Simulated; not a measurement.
A set of 12 reactions (substitution), with CCSD(T)/CBS values in kJ/mol:

```tsv
reaction	ΔE
`FCO[SiH2]F` + `OBF` → `FBOCF` + `O[SiH2]F`	3.5
`NCc1ccccc1` + `C[SeH]` → `C[Se]CN` + `c1ccccc1`	-0.6
`COC1(F)C=C1` + NH₃ → `NC1(F)C=C1` + CH₃OH	4.9
`C=C1CC(C#N)C1` + `C[SeH]` → `C[Se]C#N` + `C=C1CCC1`	23.6
`CNCC=S` + CH₃OH → `CNCOC` + `C=S`	31.6
`C/C=N/C(=O)O` + `O[SiH3]` → `O=C(O)O[SiH3]` + `CC=N`	-5.2
`CBCSC` + `NC[SiH2]N` → `CN[SiH2]CN` + `CBCS`	24.6
`BC=C=O` + NH₃ → `NC=C=O` + BH₃	193.7
`CC[O][Zr]([OH])([O]CC)[O]CC` + `CCN` → `CCNCC` + `CC[O][Zr]([OH])([OH])[O]CC`	-8.9
`COC(=O)CC#N` + `C[SeH]` → `C[Se]CC#N` + `COC=O`	10.7
`C[CH2][Ge][OH]` + H–F → `CCF` + `[OH][GeH]`	76.2
`[OH][Al-]1([F])[O]C(C(F)(F)F)=CC(C(F)(F)F)=[O+]1` + `[OH][Al]([Cl])[Cl]` → `FC(F)(F)C1=CC(C(F)(F)F)=[O+][Al-]([Cl])([Cl])[O]1` + `[OH][Al]([OH])[F]`	1.2
```

Isolated molecules relaxed with PBE0-D4/def2-TZVP; ΔE leaves out vibrations. CBS: MP2 limit from def2 TZ/QZ plus the TZ coupled-cluster correction, frozen cores. This one scheme is used for every species. Functionals use def2-TZVPP. B3LYP here is the variant with VWN-RPA as its local correlation; programs differ in this. def2 core potentials past Kr. For Ge, Se, Zr outer-core shells are correlated without core-valence functions, which leaves a few kJ/mol of doubt a bond. Scalar relativity is left out up to krypton. Each species was taken in one conformer, which may not be the lowest. Close contacts that the SMILES don't draw, and that count in the energies: S···B 2.15 Å in `CBCS`.

Task: Give the mean, mean absolute and largest difference (level minus CCSD(T)/CBS, kJ/mol) for: PBE0-D4, B3LYP-D4, ωB97X-V, PBE, PBE0, B3LYP, SCS-MP2/def2-TZVPP, CCSD/def2-TZVPP, CCSD(T)/def2-TZVPP, HF/def2-QZVPP, MP2/def2-QZVPP, SCS-MP2/def2-QZVPP, HF/CBS(def2), MP2/CBS(def2). (Estimate.)

Result: The calculation gave: 
| level | mean | mean absolute | largest |
| --- | --- | --- | --- |
| PBE0-D4 | -0.7 | 2.5 | -10.7 |
| B3LYP-D4 | -1.7 | 3.3 | -18.6 |
| ωB97X-V | -1.9 | 4.5 | -21.6 |
| PBE | -2.4 | 4.7 | -18.8 |
| PBE0 | -1.2 | 3.3 | -16.8 |
| B3LYP | -2.2 | 5.5 | -29.9 |
| SCS-MP2/def2-TZVPP | -1.6 | 2.4 | -7.7 |
| CCSD/def2-TZVPP | -1.2 | 3.2 | -11.3 |
| CCSD(T)/def2-TZVPP | -1.2 | 2.7 | -7.0 |
| HF/def2-QZVPP | -0.8 | 11.0 | -45.6 |
| MP2/def2-QZVPP | 0.8 | 3.5 | 10.6 |
| SCS-MP2/def2-QZVPP | -0.9 | 1.5 | -4.1 |
| HF/CBS(def2) | -0.8 | 11.0 | -45.7 |
| MP2/CBS(def2) | 1.3 | 4.1 | 13.7 |

The largest T1 diagnostic in the set is 0.017, for `BC=C=O` (customary mark 0.02).

CCSD(T)/CBS is a level of theory with its own doubt, and the functionals carry their triple-zeta basis error, so these figures describe this set and don't rank the functionals.

Wall times of runs on species here (2 to 27 atoms): PBE0-D4/def2-TZVPP single point (44 runs), 0.15 to 14 s each on 2 to 11 threads, plus one NVIDIA H100 GPU for 7 of the runs; wB97X-V/def2-TZVPP single point (44 runs), 0.4 to 17 s each on 2 to 11 threads, plus one NVIDIA H100 GPU for 7 of the runs; PBE0-D4/def2-TZVP relaxation (44 runs), 0.76 s to 4.4 min each on 2 to 11 threads, plus one NVIDIA H100 GPU for 7 of the runs; PBE0-D4/def2-TZVP vibrational analysis (32 runs), 1.2 s to 4 min each on 2 to 4 threads, plus one NVIDIA H100 GPU for 2 of the runs. They ran on various AMD EPYC, Arm Neoverse and Intel Xeon processors (where recorded). Some hosts and some GPUs were shared, so the times are rough. The program was a development build.
